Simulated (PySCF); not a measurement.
H6B2, singlet, at a GFN2-xTB geometry. Base run: DF-BLYP/STO-3G (PySCF).

The PySCF input:
```python
from pyscf import gto, scf, dft

mol = gto.Mole()
mol.atom = '''
    B     0.904057    0.000133   -0.001285
    B    -0.904057   -0.000133    0.001285
    H    -0.000154    0.950460   -0.009946
    H     1.511595    0.010746    1.003479
    H     1.508740   -0.010300   -1.007772
    H     0.000154   -0.950460    0.009946
    H    -1.508740    0.010300    1.007772
    H    -1.511595   -0.010746   -1.003479
'''
mol.basis = 'sto-3g'
mol.charge = 0
mol.spin = 0
mol.verbose = 4
mol.build()

mf = dft.RKS(mol)
mf.xc = 'blyp'
mf = mf.density_fit(auxbasis='def2-universal-jkfit')
mf.kernel()
mf.analyze()
```

Variants of this job, named by their change:

```tsv
change	basis functions	E (Eh)	HOMO (eV)	HOMO-LUMO gap (eV)
base	16	-52.57129	-6.84	7.14
basis = 6-31+G*	48	-53.21982	-7.79	5.97
basis = 6-31G**	58	-53.22301	-7.59	6.02
basis = cc-pVDZ	58	-53.20759	-7.66	5.87
basis = 6-311G**	72	-53.23585	-7.82	5.94
basis = 6-311++G**	86	-53.23596	-7.83	5.90
basis = aug-pcseg-1	100	-53.20844	-7.80	5.89
basis = aug-cc-pVDZ	100	-53.21684	-7.81	5.87
basis = def2-TZVPD	128	-53.24233	-7.83	5.91
basis = pcseg-2	144	-53.24614	-7.83	5.90
basis = cc-pVTZ	144	-53.24331	-7.83	5.92
basis = pc-2	144	-53.24730	-7.83	5.90
basis = def2-TZVPP	146	-53.24404	-7.83	5.91
```

Totals compare only among sets that treat the same electrons; sets with core potentials leave the core out.
